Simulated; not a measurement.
Results of a calculation; reference values are marked as such.
P II, 14 electrons, occupied as [Ne] 3s2 3p2. Level of theory: Dirac Kohn-Sham, exchange-only PBE, spin-unpolarised, spherical densities, finite nucleus; open shells are shared between the two j in proportion to 2j + 1; Fermi nuclear charge, rms radius 3.1889 fm (a radial shooting solver on a logarithmic mesh with Libxc functionals).

Spin-orbit splittings of the eigenvalues, e(l+1/2) - e(l-1/2), with zeta = 2 splitting/(2l+1) and mean radii in bohr:

2p: occ. 6; splitting (eV) 0.9190; zeta (eV) 0.6127; <r> j=l-1/2 0.4838; <r> j=l+1/2 0.4861
3p: occ. 2; splitting (eV) 0.06534; zeta (eV) 0.04356; <r> j=l-1/2 2.163; <r> j=l+1/2 2.170

The calculation behind this took 0.05 s of wall time on one thread (processor not recorded).
